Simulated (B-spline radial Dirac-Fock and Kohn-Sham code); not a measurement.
## Form factor and incoherent scattering function of Ac¹³⁺

System: Ac¹³⁺, 1s2 2s2 2p6 3s2 3p6 3d10 4s2 4p6 4d10 4f14 5s2 5p6 5d8.

The run's input, task.json:

```json
{"items": [{
  "Z": 89,
  "q": 13,
  "cfg": [[1, 0, 2], [2, 0, 2], [2, 1, 6], [3, 0, 2], [3, 1, 6], [3, 2, 10], [4, 0, 2], [4, 1, 6], [4, 2, 10], [4, 3, 14], [5, 0, 2], [5, 1, 6], [5, 2, 8]],
  "A": 227,
  "rrms": 5.6697,
  "do": ["scatter"],
  "s": [0.0, 0.09, 0.1, 0.12, 0.14, 0.16, 0.19, 0.22, 0.25, 0.29, 0.34, 0.39, 0.45, 0.53, 0.61, 0.71, 0.82, 0.96, 1.11, 1.29, 1.5, 1.74, 2.01],
  "pz": [0, 0.1, 0.2, 0.3, 0.4, 0.5, 0.6, 0.8, 1.0, 1.2, 1.4, 1.6, 1.8, 2.0, 2.5, 3.0, 4.0, 5.0, 7.0, 10.0, 15.0, 20.0, 30.0, 40.0, 60.0, 100.0],
  "hv_scatter": [1000, 8047.8, 10000, 17479.3, 20000, 30000, 200000, 500000]
}]}
```

Run with: `python xray_run.py task.json out`

Calculated with a B-spline atomic structure program, using configuration-average Dirac-Fock orbitals. f₀ is the Fourier transform of the spherical electron density, S the Waller-Hartree incoherent function, and s = sin θ/λ.

```
s (Å⁻¹)      f₀       S
      0  76.000   0.000
   0.09  74.932   0.906
    0.1  74.686   1.110
   0.12  74.124   1.571
   0.14  73.471   2.096
   0.16  72.734   2.677
   0.19  71.484   3.635
   0.22  70.080   4.670
   0.25  68.549   5.757
   0.29  66.350   7.249
   0.34  63.435   9.131
   0.39  60.434  10.990
   0.45  56.849  13.166
   0.53  52.295  15.977
   0.61  48.153  18.697
   0.71  43.640  21.954
   0.82  39.461  25.285
   0.96  35.045  29.033
   1.11  31.061  32.444
   1.29  26.965  35.917
    1.5  22.990  39.452
   1.74  19.499  43.074
   2.01  16.775  46.746
```

f₀ starts at the number of electrons, 76, and has fallen to half at s ≈ 0.87 Å⁻¹. The sum of ⟨r²⟩ over the electrons is 18.18 bohr².
